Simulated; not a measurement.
Cost and result for the atomization energy of C2H10AlAs, SMILES `[CH3][AlH-]([CH3])[AsH3+]` (14 atoms, 13 bonds).

```json
{"atom": "C1", "x (Å)": "-1.938", "y (Å)": "0.028", "z (Å)": "-0.613"}
{"atom": "Al2", "x (Å)": "-0.484", "y (Å)": "-0.177", "z (Å)": "0.702"}
{"atom": "C3", "x (Å)": "0.447", "y (Å)": "1.421", "z (Å)": "1.385"}
{"atom": "As4", "x (Å)": "1.422", "y (Å)": "-1.099", "z (Å)": "-0.933"}
{"atom": "H5", "x (Å)": "-1.711", "y (Å)": "0.772", "z (Å)": "-1.383"}
{"atom": "H6", "x (Å)": "-2.849", "y (Å)": "0.368", "z (Å)": "-0.107"}
{"atom": "H7", "x (Å)": "-2.193", "y (Å)": "-0.910", "z (Å)": "-1.116"}
{"atom": "H8", "x (Å)": "-0.462", "y (Å)": "-1.506", "z (Å)": "1.602"}
{"atom": "H9", "x (Å)": "-0.183", "y (Å)": "1.927", "z (Å)": "2.126"}
{"atom": "H10", "x (Å)": "1.389", "y (Å)": "1.182", "z (Å)": "1.887"}
{"atom": "H11", "x (Å)": "0.659", "y (Å)": "2.154", "z (Å)": "0.601"}
{"atom": "H12", "x (Å)": "2.770", "y (Å)": "-1.460", "z (Å)": "-0.360"}
{"atom": "H13", "x (Å)": "1.939", "y (Å)": "-0.308", "z (Å)": "-2.112"}
{"atom": "H14", "x (Å)": "1.195", "y (Å)": "-2.392", "z (Å)": "-1.678"}
```

Charge 0, multiplicity 1. Correlated methods include outer-core shells of As, which these sets cover unevenly. Scalar relativity is left out up to krypton. The structure was optimised at the PBE0-D4/def2-TZVP level. Program: an electronic-structure code. All runs use 4 threads of an Intel Xeon 6975P-C on a shared host. Times are those of one run each, without the atoms' runs, and a repeat can differ threefold. Electronic energies, without spin–orbit coupling; frozen cores. CCSD(T)/CBS adds CCSD(T) − MP2 in def2-TZVPP to the MP2 limit, and its time is that of the two runs behind it. T1 = 0.010. With those shells the extrapolation isn't a true limit. B3LYP takes the VWN-RPA correlation (the form of Gaussian; ORCA's B3LYP/G).

CCSD(T)/CBS is a level of theory with its own doubt, some kJ/mol a heavy atom from the limit and from the frozen cores, so smaller differences don't rank the functionals.

```tsv
level	functions	wall time
revPBE-D4/def2-TZVPP	292	1.4 s
BLYP-D4/def2-TZVPP	292	1.4 s
PBE0-D4/def2-TZVPP	292	2.3 s
BHLYP-D4/def2-TZVPP	292	2.4 s
r2SCANh-D4/def2-TZVPP	292	3.4 s
CCSD(T)/def2-SVP	128	3.5 s
B3LYP-D4/def2-TZVPP (with forces)	292	3.6 s
B2PLYP/def2-TZVPP	292	3.7 s
ωB97X-V/def2-TZVPP	292	5.5 s
ωB97M-V/def2-TZVPP (with forces)	292	7.5 s
MP2/def2-QZVPP	573	21 s
CCSD(T)/def2-TZVPP	292	70 s
CCSD(T)/CBS(def2)	–	91 s
```

What atomization energy does each give, and how far from CCSD(T)/CBS? (Estimate.)

The program gave:
| level | atomization (kJ/mol) | difference from CCSD(T)/CBS | per bond |
| --- | --- | --- | --- |
| revPBE-D4/def2-TZVPP | 4348.8 | -70.0 | -5.4 |
| BLYP-D4/def2-TZVPP | 4392.1 | -26.7 | -2.1 |
| PBE0-D4/def2-TZVPP | 4393.3 | -25.5 | -2.0 |
| BHLYP-D4/def2-TZVPP | 4355.3 | -63.5 | -4.9 |
| r2SCANh-D4/def2-TZVPP | 4408.8 | -10.0 | -0.8 |
| CCSD(T)/def2-SVP | 4182.8 | -236.0 | -18.1 |
| B3LYP-D4/def2-TZVPP (with forces) | 4429.6 | 10.8 | 0.8 |
| B2PLYP/def2-TZVPP | 4363.2 | -55.6 | -4.3 |
| ωB97X-V/def2-TZVPP | 4440.2 | 21.4 | 1.6 |
| ωB97M-V/def2-TZVPP (with forces) | 4421.8 | 3.0 | 0.2 |
| MP2/def2-QZVPP | 4348.7 | -70.1 | -5.4 |
| CCSD(T)/def2-TZVPP | 4326.0 | -92.8 | -7.1 |
| CCSD(T)/CBS(def2) | 4418.8 | 0.0 | 0.0 |

The D4 term adds +43.3 kJ/mol with B3LYP and +23.4 kJ/mol with PBE0; it sums over pairs of atoms, weighted by their polarisabilities, and B3LYP, whose exchange is more repulsive, gets the larger term. In def2-TZVPP, CCSD(T) changes the Hartree–Fock value by +1029.8 kJ/mol (the triples alone add +43.4 kJ/mol) and MP2 changes it by +998.1 kJ/mol; breaking electron pairs costs correlation energy, which Hartree–Fock lacks. From PBE to PBE0 (25 % exact exchange), in def2-TZVPP and without D4, the atomization energy moves by −27.9 kJ/mol: exact exchange takes away binding that semilocal exchange gives to molecules.
